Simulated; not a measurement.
Values are calculated unless marked as measured or tabulated.
The neptunium ion Np+, 92 electrons, occupied as [Rn] 5f4 6d1 7s1. Level of theory: scalar-relativistic Kohn-Sham, PBE, spin-unpolarised, spherical densities, finite nucleus; Fermi nuclear charge, rms radius 5.7436 fm (a radial shooting solver on a logarithmic mesh with Libxc functionals).

Normalised radial functions P(r) = r R(r), r in bohr:

r	6s	5f	7s
0.002621	0.1150	0.0000	0.0407
0.003609	0.1276	0.0000	0.0452
0.00497	0.1330	0.0000	0.0471
0.00679	0.1253	0.0000	0.0444
0.009351	0.0962	0.0001	0.0341
0.01288	0.0391	0.0003	0.0139
0.01759	-0.0432	0.0009	-0.0153
0.02423	-0.1373	0.0029	-0.0487
0.0331	-0.1963	0.0080	-0.0695
0.04558	-0.1606	0.0216	-0.0568
0.06277	0.0062	0.0537	0.0023
0.08575	0.2160	0.1175	0.0766
0.1181	0.2603	0.2274	0.0920
0.1626	-0.0208	0.3637	-0.0082
0.2222	-0.3578	0.4455	-0.1269
0.306	-0.2347	0.3545	-0.0801
0.4214	0.3426	0.0210	0.1252
0.5756	0.5359	-0.4386	0.1804
0.7927	-0.1071	-0.8092	-0.0669
1.092	-0.8732	-0.8955	-0.2995
1.491	-0.9609	-0.7402	-0.1622
2.054	-0.5369	-0.4831	0.2579
2.828	-0.1631	-0.2549	0.5741
3.864	-0.0266	-0.1106	0.5675
5.321	-0.0018	-0.0350	0.3308
7.328	0.0000	-0.0072	0.1097
10.01	0.0000	-0.0008	0.0186

6s: eigenvalue -56.024 eV, 5 radial nodes at r = 0.0151, 0.0622, 0.160, 0.352, 0.763 bohr, <r> = 1.44 bohr, 90 % of the charge inside 2.04 bohr. 5f: eigenvalue -10.430 eV, 1 radial node at r = 0.428 bohr, <r> = 1.40 bohr, 90 % of the charge inside 2.27 bohr. 7s: eigenvalue -9.433 eV, 6 radial nodes at r = 0.0151, 0.0622, 0.160, 0.350, 0.741, 1.71 bohr, <r> = 3.71 bohr, 90 % of the charge inside 5.34 bohr.

Cost: the calculation behind this needed 0.21 s on one thread (processor not recorded).
